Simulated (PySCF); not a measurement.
Job file and geometry (Å, from GFN2-xTB) of an NMR shielding run on `[F][GeH2]/[CH]=C\C[CH2][AlH2]`, C₄H₁₀AlFGe, GIAO PBE0/pcSseg-1 NMR shielding, non-relativistic, gas phase in PySCF; density fitting, a coarse starting grid and PySCF grid level 2 are the driver's defaults:

```
$ OMP_NUM_THREADS=1 python probes_run.py task.json out

{"job": {"kind": "nmr", "xc": "PBE0", "basis": "pcSseg-1"}, "charge": 0, "multiplicity": 1}
F      3.809929     1.117163     1.133066
Ge     2.206709     1.102156     0.428378
C      1.875407    -0.788689     0.080226
C      0.730124    -1.294522    -0.360317
C     -0.496418    -0.488541    -0.613565
C     -1.492273    -0.626046     0.564560
Al    -2.901033     0.729802     0.134335
H      2.382444     2.025090    -0.749710
H      1.389845     1.763191     1.511893
H      2.711003    -1.445776     0.287266
H      0.625559    -2.365896    -0.499130
H     -0.222862     0.569787    -0.735278
H     -0.984306    -0.811249    -1.539543
H     -1.819602    -1.671517     0.641234
H     -0.947145    -0.427733     1.500516
H     -2.649565     1.630975    -1.104373
H     -4.224814     0.993834     0.890370
```

Problem. What does the program print?

Solution. 
```
coarse grid: 64512 points
cycle   1  E = -2576.6319674802  dE = -2.581e-01  |g| = 1.105e+00  |ddm| = 3.764e+00
cycle   2  E = -2576.4712901803  dE =  1.607e-01  |g| = 1.484e+00  |ddm| = 1.544e+00
cycle   3  E = -2576.7655016573  dE = -2.942e-01  |g| = 2.184e-01  |ddm| = 1.059e+00
cycle   4  E = -2576.7720003103  dE = -6.499e-03  |g| = 6.947e-02  |ddm| = 1.694e-01
cycle   5  E = -2576.7726951147  dE = -6.948e-04  |g| = 1.242e-02  |ddm| = 5.516e-02
cycle   6  E = -2576.7727269462  dE = -3.183e-05  |g| = 6.060e-03  |ddm| = 1.431e-02
cycle   7  E = -2576.7727354588  dE = -8.513e-06  |g| = 1.328e-03  |ddm| = 5.848e-03
final grid: 135088 points
cycle   8  E = -2576.7727875111  dE =  5.304e-07  |g| = 2.048e-03  |ddm| = 3.672e-03
cycle   9  E = -2576.7727855397  dE =  1.971e-06  |g| = 3.453e-03  |ddm| = 4.636e-03
cycle  10  E = -2576.7727885628  dE = -3.023e-06  |g| = 2.747e-04  |ddm| = 2.901e-03
cycle  11  E = -2576.7727885817  dE = -1.887e-08  |g| = 3.997e-05  |ddm| = 2.560e-04
cycle  12  E = -2576.7727885820  dE = -2.829e-10  |g| = 9.729e-06  |ddm| = 3.364e-05
converged SCF energy = -2576.7727885820

GIAO shielding tensors (ppm)
atom      isotropic    diamagn.    paramagn.     s11        s22        s33       span
  0 F      436.978     472.046     -35.068    395.510    444.115    471.309     75.798
  1 Ge    1325.851    2754.197   -1428.346   1185.885   1268.007   1523.660    337.775
  2 C       57.859     259.675    -201.817    -37.165     75.556    135.184    172.349
  3 C       23.292     256.369    -233.077   -105.907     24.989    150.795    256.702
  4 C      143.588     252.862    -109.274    129.310    137.435    164.019     34.709
  5 C      168.725     250.743     -82.018    148.573    175.349    182.252     33.679
  6 Al     257.412     794.052    -536.640    187.619    227.228    357.388    169.769
  7 H       25.805      28.082      -2.276     18.783     22.244     36.389     17.605
  8 H       25.920      28.767      -2.847     18.909     23.108     35.741     16.832
  9 H       25.855      30.332      -4.477     23.613     26.080     27.872      4.259
 10 H       24.644      31.390      -6.746     22.187     24.742     27.004      4.817
 11 H       29.843      34.859      -5.016     25.440     30.602     33.486      8.046
 12 H       29.163      32.336      -3.173     25.658     27.830     34.003      8.345
 13 H       30.646      30.521       0.125     26.570     28.980     36.390      9.820
 14 H       31.208      31.564      -0.356     26.356     31.631     35.638      9.282
 15 H       26.279      28.978      -2.699     24.334     25.426     29.076      4.742
 16 H       26.023      28.140      -2.117     23.516     24.097     30.456      6.940
```

Relativistic effects, spin–orbit coupling among them, are left out; they matter for Ge and for the light atoms bonded to it.

Size and cost of the density-fitted run: 200 basis functions, 42 s wall time on 1 thread of an Arm Neoverse V1, shared host; peak memory 1 GiB.
